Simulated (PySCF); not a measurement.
HNaO (SMILES [OH][Na]), singlet, geometry from GFN2-xTB (such geometries of metal compounds can be far from the true shape). Base run: B3LYP/6-311G** run with PySCF.

Geometry (Å):
```xyz
3

Na    -0.6071    -0.3457    -0.4992
O      0.6860     0.3447     0.5647
H      1.1903     1.0445     0.9731
```
Charge 0, spin multiplicity 1.
All else is at PySCF's defaults.
Base energy -238.14693 Eh.

Each row names what was changed in the base input (with any setting that the change needs).

```csv
change,ΔE vs base (kcal/mol),<S^2>,SCF cycles,dipole (D)
base,0.000,0.000,10,5.31
reference = unrestricted,0.000,0.000,10,5.31
charge = 1; multiplicity = 4,(withheld),(withheld),11,-
charge = 0; multiplicity = 5; reference = restricted open-shell,(withheld),6.000,9,(withheld)
charge = 1; multiplicity = 4; reference = restricted open-shell,404.4,3.750,11,-
charge = 2; multiplicity = 1,726.1,0.000,12,-
charge = -1; multiplicity = 2,-5.61,0.750,12,-
charge = 0; multiplicity = 3,81.4,2.002,9,3.01
charge = 1; multiplicity = 2,187.1,0.752,9,-
charge = 0; multiplicity = 5,(withheld),(withheld),10,(withheld)
charge = 1; multiplicity = 2; reference = restricted open-shell,188.0,0.750,12,-
```

Q: Fill in the missing entries.

A: 
- charge = 1; multiplicity = 4, ΔE vs base (kcal/mol): 402.9
- charge = 1; multiplicity = 4, <S^2>: 3.752
- charge = 0; multiplicity = 5; reference = restricted open-shell, ΔE vs base (kcal/mol): 296.4
- charge = 0; multiplicity = 5; reference = restricted open-shell, dipole (D): 1.27
- charge = 0; multiplicity = 5, ΔE vs base (kcal/mol): 294.8
- charge = 0; multiplicity = 5, <S^2>: 6.003
- charge = 0; multiplicity = 5, dipole (D): 1.25

Open shells are given as the SCF converged; they aren't shown to be the lowest states, and a large step between rows can be another state.

All states are at the same geometry, so the differences are vertical. Another spin state of an ion may lie lower. Anions depend strongly on diffuse functions, and one that lies above the neutral species isn't bound at this level. A row whose <S^2> is well above S(S+1) is a mixture of spin states.
